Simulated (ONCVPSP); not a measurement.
**Cu (Z = 29): ONCV pseudisation with LDA (Perdew-Wang 92), scalar-relativistic reference atom.**

ONCVPSP 4.0.1 input, shortened (lines: element, Z, core and valence counts, functional; n l f; lmax; l rc ep ncon nbas qcut; lloc lpopt rc5 dvloc0; l nproj debl; icmod fcfact rcfact), LDA (Perdew-Wang 92), scalar-relativistic:

```
  Cu 29.00    4    2  -001012      upf
    1    0    2.00
    2    0    2.00
    2    1    6.00
    3    0    2.00
    3    1    6.00
    3    2    8.00
    2
    0    1.35    0.14    4    8    5.40
    1    0.75    0.00    3    7   12.00
    2    1.45    0.00    5    9    9.30
    4    2    0.60    2.00
    0    2    3.00
    1    1    0.50
    2    2    1.10
    4    0.65    0.00
```

All-electron outer shells of the reference configuration (LDA (PZ), scalar-relativistic, ld1.x):

```
shell  level (eV)  outermost node (bohr)  outermost maximum (bohr)
   3p     -117.73                   0.26                      0.62
   3d      -49.25                      –                      0.58
```

**Question.** Is a potential produced?

**Answer.** No. ONCVPSP 4.0.1 stopped with "ERROR pspot: first pseudo wave function has node, program will stop": the optimised pseudo-wave of the first projector has a node, so the radial equation cannot be inverted for a potential. It happened in the s channel.

The ONCVPSP run behind this lasted 0.27 s of wall time on one thread (processor not recorded).
